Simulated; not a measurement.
The gradient vanishes at this geometry of trisilane.

```xyz
11

Si     1.8221     0.7377    -0.0384
Si     0.1886    -0.9376    -0.1041
Si    -1.9624    -0.0407     0.1157
H      3.1850     0.1573    -0.1767
H      1.6023     1.7062    -1.1462
H      1.7460     1.4716     1.2535
H      0.4334    -1.9098     0.9987
H      0.2874    -1.6740    -1.3962
H     -2.2289     0.9187    -0.9898
H     -2.0812     0.6838     1.4097
H     -2.9925    -1.1132     0.0741
```
Charge 0, spin multiplicity 1.

### Question
Is this stationary point a minimum or a saddle point for PBE0/def2-TZVP, unrestricted? Give the evidence from the Hessian.

### Answer
Minimum. Vibrational wavenumbers (cm⁻¹): 85, 94, 100, 308, 386, 411, 428, 462, 561, 588, 703, 708, 867, 880, 918, 936, 937, 941, 944, 2199, 2208, 2213, 2217, 2224, 2225, 2227, 2230. No other multiplicity that converged ends lower. At this point <S²> = 0.00.
